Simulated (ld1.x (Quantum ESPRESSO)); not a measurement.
**Pseudopotential generation for astatine: ultrasoft, PBE, scalar-relativistic.**

astatine (At), ultrasoft, made with ld1.x (Quantum ESPRESSO) 7.5 (PBE, scalar-relativistic). Core [Kr] 4d10 4f14 5s2, reference 5p6 5d10 6s2 6p3 (charge +2). Waves: 6s (bound): rcut 1.35, rcutus 1.85 bohr; 6s channel at 2.15 Ry: rcut 1.35, rcutus 1.85 bohr; 5p (bound): rcut 1.20, rcutus 1.55 bohr; 6p (bound): rcut 1.20, rcutus 1.55 bohr; 5d (bound): rcut 1.60, rcutus 1.70 bohr; 5d channel at -2.7 Ry: rcut 1.60, rcutus 1.70 bohr. Local part: all-electron potential smoothed inside 1.30 bohr (lloc = -2). Core correction: Bessel-smoothed model core inside 1.05 bohr. Augmentation charge: built from norm-conserving waves at rcut, not smoothed further.

All-electron outer shells of the reference configuration (PBE, scalar-relativistic, ld1.x):

```csv
shell,level (eV),outermost node (bohr),outermost maximum (bohr)
5s,-205.69,0.43,0.74
5p,-135.97,0.46,0.82
5d,-58.65,0.49,0.97
6s,-37.24,0.93,1.68
6p,-23.07,1.07,2.08
```

(1) Does this generation succeed?

## Answers

(1) No. ld1.x (Quantum ESPRESSO) 7.5 stopped with "run_pseudo: Errors in PS-KS equation": the pseudo-atom solver did not find the valence states with the expected number of nodes, which is the usual sign of a ghost state. Before that it printed "Warning: n=3, l=2 expected 0 nodes, found 1".

The run behind this lasted 0.72 s of wall time on one thread (processor not recorded).
